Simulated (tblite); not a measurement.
C₄H₁₁NSSi.
Z-matrix (Å and degrees, GFN2-xTB geometry), rows numbered from 1:
```
C 
N   1  1.4440
Si  2  1.7112  1  121.98
C   3  1.8995  2  116.53  1   -94.77
C   4  1.5355  3   95.92  2  -116.79
C   5  1.5128  4  114.58  3   129.94
S   5  1.8518  4  102.25  3     9.08
H   1  1.0944  2  112.40  3   -80.47
H   1  1.0869  2  108.68  3    39.20
H   1  1.0901  2  110.05  3   158.28
H   2  1.0101  1  112.10  3   146.98
H   3  1.4655  2  117.37  1    44.59
H   4  1.0899  3  113.35  2    -1.69
H   4  1.0885  3  117.30  2   124.74
H   5  1.0912  4  111.44  3  -103.94
H   6  1.0880  5  110.09  4   -57.71
H   6  1.0895  5  109.92  4    62.42
H   6  1.0877  5  110.44  4  -177.40
```

Computed with GFN2-xTB (tblite): harmonic, unscaled wavenumbers at the GFN2-xTB geometry, gas phase. Errors from tens to a few hundred cm⁻¹ against measured bands are possible. Modes of hydrogen on silicon can be 10 to 20 % off. One conformer, not necessarily the lowest.

Harmonic wavenumbers (cm⁻¹): 37.3, 63.4, 121.6, 134.5, 203.8, 227.4, 264.9, 288.6, 370.3, 439.7, 488.8, 534.6, 593.8, 641.5, 685.5, 746.7, 755.7, 861.8, 926.4, 995.8, 1034.4, 1062.5, 1108.1, 1127.3, 1147.9, 1156.4, 1209.3, 1217.9, 1302.7, 1347.1, 1403.4, 1421.5, 1463.7, 1482.4, 1490.5, 1496.3, 1500.8, 2221.9, 2927.1, 2956.1, 2986.6, 2994.8, 2998.5, 3006.8, 3031.2, 3037.2, 3038.5, 3428.2.

A = 3476, B = 1075, C = 966.8 MHz; mass 133.038 u (most abundant isotopes); point group C1, symmetry number 1.

Problem. Zero-point energy?

Solution. ½Σν̃ = 31991 cm⁻¹ = 382.69 kJ/mol.

Problem. Give the ideal-gas entropy at 273.15 K and 1 bar in the rigid-rotor, harmonic-oscillator model (classical rotation).

Solution. Translation 168.03, rotation 119.73, vibration 109.63: S = 397.4 J/(mol K).

Problem. And Cp and H(273.15 K) − H(0)?

Solution. Cp = 144.42 J/(mol K), of which vibrations give 111.17 (their classical limit is 48 R = 399.1); H(273.15 K) − H(0) = 24.69 kJ/mol without the zero-point energy, 15.61 from vibrations.

Problem. How do the functions run with temperature in this model?

Solution. 
```csv
T (K),S (J/(mol K)),Cp (J/(mol K)),H − H(0) (kJ/mol),G − H(0) (kJ/mol),ln q(vib)
100,291.2,77.4,5.45,-23.67,1.88
200,357.0,116.2,15.16,-56.24,4.46
300,411.4,154.8,28.71,-94.71,6.99
500,507.4,223.9,66.90,-186.82,11.91
800,628.8,292.1,145.17,-357.88,18.90
1000,697.4,322.4,206.77,-490.65,23.21
```

q(vib) and H(0) count from the zero-point level.

Problem. Blend soft modes into free rotors: weight 1/[1 + (100 cm⁻¹/ν̃)⁴] for the oscillator and the rest for a rotor with moment μB/(μ + B), μ = h/(8π²ν), B = 10⁻⁴⁴ kg m². What vibrational entropy results?

Solution. 99.60 J/(mol K) in place of 109.63, which changes −T·S at 273.15 K by +2.74 kJ/mol.

Hindered rotation and anharmonicity are outside this model. Other conformers, if any are populated, would add a mixing term that is left out. The structure is chiral; the term R ln 2 for an equal mix with its mirror image is left out.

The GFN2-xTB harmonic vibrations run behind this (18 atoms in its input) needed 2.2 s of wall time on one thread of Intel Xeon at 2.5 GHz, with a peak memory of 0.18 GiB. The host was shared with other jobs.
